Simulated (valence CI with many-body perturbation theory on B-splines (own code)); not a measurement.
**Which ion has this spectrum?**

A relativistic CI+MBPT calculation for an atom or ion with 40 electrons gives these levels (eV):

```
J  Parity       E     g
0    even    0.00      
1    even   75.20  1.49
4    even   82.56  1.05
2    even   84.64  1.17
3    even   86.30  1.09
2    even  155.19  1.34
0    even  155.56      
4    even  157.65  1.13
3    even  158.48  1.19
5    even  160.84  1.08
6    even  162.93  1.06
1    even  163.83  1.02
3    even  165.14  1.04
4    even  166.13  1.03
```

The energies are calculated, and their last digits are not significant.

**Question.** Which is it?
A. Es59+
B. Cm56+
C. Md61+
D. Cf58+

**Answer.** D. Cf58+, ground level (4d3/2^4) J=0.

The run behind this took 2 min (wall time) on one thread of Intel Xeon Platinum 8488C (Sapphire Rapids). The host was shared with other jobs, which can slow a run.
